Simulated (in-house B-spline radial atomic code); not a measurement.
Rf³⁺. Computed with a B-spline radial atomic code. Model: all-electron spherical atom, spin shells full or empty, radial basis limit, no spin-orbit coupling, Breit or QED, empty-state partial waves extrapolated as (l+1/2)^-4, RPA, G0W0 and static COHSEX of the highest shell as one setting changes (uncorrelated shells keep exact exchange).

In a row where one electron alone is correlated, RPA and GW hold only self-correlation.

Without the two-electron picture change, core correlation of heavy ions comes too large.

Given: element Rf; charge 3; filled core Rn; hamiltonian one-electron scalar X2C; mean-field start LDA VWN5; highest l of empty states 9; nuclear rms radius 5.9532 fm; highest mean-field shell 7s up.

Shell: 5f 7 7, 7s 1 0 (electrons up and down).

```csv
lowest nl shells left uncorrelated,RPA correlation energy (hartree),G0W0 level (eV),G0W0 minus most complete (meV),COHSEX level (eV)
0,-9.9406,-32.504,0,-34.734
1,-9.5739,-32.503,0.1,-34.734
2,?,?,?,?
3,-8.6465,-32.503,0.3,-34.733
4,-8.4366,-32.505,-1.3,-34.737
5,-7.7775,-32.504,-0.7,-34.737
6,?,?,?,?
7,-6.4677,-32.506,-2.8,-34.744
8,-5.8814,-32.506,-2.2,-34.746
9,-4.845,-32.496,7.4,-34.732
10,-3.3503,-32.463,40.5,-34.682
11,-3.1977,-32.475,28.6,-34.711
12,-2.7017,-32.477,27,-34.726
13,-1.7953,-32.446,57.1,-34.67
14,-1.6119,-32.479,24.9,-34.75
15,-0.95961,-32.142,361.6,-34.362
16,-0.025426,-31.456,1047.4,-33.198
```

What follows for lowest nl shells left uncorrelated = 2?

RPA correlation energy -9.3312 hartree; G0W0 level -32.504 eV; G0W0 minus most complete -0.3 meV; COHSEX level -34.735 eV.

What follows for lowest nl shells left uncorrelated = 6?

RPA correlation energy -6.6596 hartree; G0W0 level -32.501 eV; G0W0 minus most complete 2.9 meV; COHSEX level -34.731 eV.

Cost: 17 timed runs behind this took 2.4 to 37 s of wall time each (median 20 s), on one thread of Arm Neoverse N1. The hosts were shared with other jobs.
